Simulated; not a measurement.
Reactions of C₂H₄F₂O₂Si, SMILES `CC(=O)O[SiH](F)F`.

Isolated molecules relaxed with PBE0-D4/def2-TZVP; ΔE leaves out vibrations. CCSD(T)/CBS is the MP2 limit (def2-TZVPP, def2-QZVPP) plus CCSD(T) − MP2 in def2-TZVPP, frozen cores. This one scheme is used for every species, atoms too. For atomizations the MP2-based limit and the directly extrapolated one differ by several kJ/mol either way, and by 10 to 25 for some Ge, Se and Sn compounds, so smaller differences from it don't rank the levels. No spin–orbit coupling; open shells (•) take unrestricted orbitals. Spin–orbit coupling would lower the free atoms: a little for C, F, O, Si. Bonds to Br are less sure, by a few kJ/mol each and by 10 to 20 or more in all where they break to atoms, as the def2 sets lack core-valence functions. Scalar relativity is left out up to krypton. Each species was taken in one conformer, which may not be the lowest.

```csv
reaction,MP2/CBS(def2) (kcal/mol),CCSD(T)/CBS(def2) (kcal/mol)
`CC(=O)O[SiH](F)F` + HBr → `F[SiH](F)Br` + `CC(=O)O`,0.2,1.4
`CC(=O)O[SiH](F)F` + `S[SiH2]Cl` → `F[SiH](F)S[SiH2]Cl` + `CC(=O)O`,7.6,8.7
`CC(=O)O[SiH](F)F` + `C=C[SiH2]S` → `C=C[SiH2]S[SiH](F)F` + `CC(=O)O`,6.1,7.3
`CC(=O)O[SiH](F)F` + SiH₄ → `F[SiH](F)[SiH3]` + `CC(=O)O`,29.4,28.0
`CC(=O)O[SiH](F)F` + `F[SiH2][SiH3]` → `F[SiH2][SiH](F)F` + `CC(=O)O[SiH3]`,9.4,10.0
`CC(=O)O[SiH](F)F` → 2 C• + 2 F• + 4 H• + 2 O• + Si•,1200.0,1159.7
`CC(=O)O[SiH](F)F` + H₂ → `CC(=O)O[SiH2]F` + H–F,33.1,32.4
`CC(=O)O[SiH](F)F` → `C[SiH](F)F` + `O=C=O`,15.0,16.7
`CC(=O)O[SiH](F)F` → `F[Si]F` + `CC(=O)O`,62.1,58.9
`CC(=O)O[SiH](F)F` + `CC=N` → `C/C=N/C(C)=O` + `O[SiH](F)F`,-1.3,-0.1
```

Largest T1 diagnostic: 0.018, for `O=C=O`.

Wall-clock times of runs on species here (2 to 13 atoms): PBE0-D4/def2-TZVPP single point (22 runs), 0.05 to 5.5 s each on 2 to 4 threads, plus one NVIDIA H100 GPU for 2 of the runs; PBE0-D4/def2-TZVP vibrational analysis (21 runs), 0.15 s to 4.9 min each on 2 to 4 threads, plus one NVIDIA H100 GPU for one of the runs. They ran on various AMD EPYC and Arm Neoverse processors (where recorded). Some hosts and some GPUs were shared with other jobs. The program was a development build.
